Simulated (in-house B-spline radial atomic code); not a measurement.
Neutral neptunium: [Xe] 4f14 5d10 5f5 6s2 6p5 6d1 7s2 (an excited or competing configuration)

All numbers are computed (Dirac-Hartree-Fock, average of configuration; Fermi nucleus of rms radius 5.74355 fm) with a radial B-spline atomic code at the basis-set limit, not measured.

Screening seen three ways: the hydrogenic charge with the same mean radius, Z_r = [3n² - l(l+1)]/(2<r>), the one with the same energy, Z_e = n√(-2ε), and Slater's rules. Values are occupation-weighted means over j. An effective charge above Z reflects the relativistic contraction of the inner shells.

```csv
shell,electrons,ε (eV),<r> (bohr),Z_r,Z_e,Slater
1s,2,-119540,0.01344,111.61,93.73,92.70
2s,2,-22609,0.05559,107.93,81.53,88.85
2p,6,-19087,0.05189,96.36,74.91,88.85
3s,2,-5812.7,0.1447,93.31,62.01,81.75
3p,6,-4808.4,0.1483,84.29,56.40,81.75
3d,10,-3790.9,0.1366,76.87,50.08,71.85
4s,2,-1536.4,0.3143,76.36,42.51,65.25
4p,6,-1198.7,0.3362,68.41,37.54,65.25
4d,10,-814.85,0.351,59.83,30.96,53.85
4f,14,-430.15,0.3472,51.84,22.49,42.45
5s,2,-357.08,0.6581,56.98,25.61,35.35
5p,6,-248.14,0.7355,49.62,21.35,35.35
5d,10,-118.36,0.8675,39.77,14.75,21.85
6s,2,-58.675,1.466,36.82,12.46,11.35
6p,5,-30.533,1.792,29.57,8.99,11.35
5f,5,-9.1638,1.406,22.41,4.10,13.60
7s,2,-5.5883,4.293,17.12,4.49,2.85
6d,1,-4.8896,3.276,15.57,3.60,3.00
```

The least bound orbital is 6d5/2 at -4.78 eV, while the most diffuse is 7s1/2 (<r> = 4.293 bohr against 3.337 bohr): energy order and size order differ. The part-filled 6p shell lies below the filled 7s shell in orbital energy.

Spin-orbit splittings of the orbital energies (j = l + 1/2 above j = l - 1/2 when positive): 2p 4044 eV, 3p 943.8 eV, 3d 188.9 eV, 4p 250.5 eV, 4d 46.25 eV, 4f 12.01 eV, 5p 59.6 eV, 5d 9.071 eV, 6p 10.18 eV, 5f 0.8477 eV, 6d 0.2731 eV.

For the 1s electron the small component carries 13.1 % of the norm, the zero-frequency Breit interaction raises the level by 530.6 eV, self-energy by 365.8 eV, and vacuum polarisation lowers it by 92.7 eV.

Run time: the calculation behind this took 2 s of wall time on one thread (processor not recorded).
